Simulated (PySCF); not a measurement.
Compound: C₆H₄F₂.
Structure used (GFN2-xTB), in Å, numbered top down from 1:
```
atom  x, y, z in Å
F1     1.1867    2.4026    0.2324
C2     0.5844    1.2069    0.1150
C3    -0.7957    1.1407    0.0500
C4    -1.4129   -0.0925   -0.0712
C5    -0.6558   -1.2507   -0.1271
C6     0.7254   -1.1864   -0.0612
C7     1.3439    0.0449    0.0598
F8     2.6847    0.1091    0.1250
H9    -1.3649    2.0555    0.0959
H10   -2.4891   -0.1457   -0.1213
H11   -1.1403   -2.2098   -0.2217
H12    1.3349   -2.0751   -0.1017
```

The geometry is computed with GFN2-xTB (gas phase).

Take the most abundant isotopes and a rigid rotor. 

**Question.** Give the principal moments of inertia and the rotational constants in GHz.

**Answer.** Ia = 156.29, Ib = 224.88, Ic = 381.16 u·Å²; 505379 MHz·u·Å²/I gives 3234, 2247 and 1326 MHz, that is A = 3.2336, B = 2.2474, C = 1.3259 GHz.

**Question.** What kind of rotor is it?

**Answer.** An asymmetric top; Ray's κ = -0.034.

**Question.** Is it planar, by Δ = Ic − Ia − Ib?

**Answer.** Planar: Δ = Ic − Ia − Ib = 0.00 u·Å². For a rigid frame Δ = −2 Σ m c², so it vanishes when all atoms lie in the ab plane; here none is more than 0.01 Å from it.

**Question.** Where do the levels up to J = 4 lie, in MHz?

**Answer.** Above 0(0,0):
J = 1: 1(0,1) 3573, 1(1,1) 4560, 1(1,0) 5481
J = 2: 2(0,2) 10309, 2(1,2) 10785, 2(1,1) 13549, 2(2,1) 16508, 2(2,0) 16919
J = 3: 3(0,3) 19739, 3(1,3) 19903, 3(1,2) 25303, 3(2,2) 27228, 3(2,1) 28928, 3(3,1) 34681, 3(3,0) 34810
J = 4: 4(0,4) 31737, 4(1,4) 31784, 4(1,3) 40220, 4(2,3) 41185, 4(2,2) 45147, 4(3,2) 49544, 4(3,1) 50323, 4(4,1) 59221, 4(4,0) 59254

**Question.** Estimate the classical rotational partition function at 10 K, 50 K and 298.15 K.

**Answer.** Point group C2v, symmetry number σ = 2; q = (√π/σ)·√((kT/h)³/(ABC)), k/h = 20836.6 MHz/K: 859 at 10 K, 9600 at 50 K, 140000 at 298.15 K.

No GFN2-xTB frequencies stand behind this structure, so it isn't proved a minimum. No vibrational averaging or centrifugal distortion is included, and the geometry carries the error of its method.

Time and hardware: the B3LYP/pcJ-1 indirect spin-spin coupling run behind this (12 atoms in its input) took 35 s on one thread (processor not recorded).
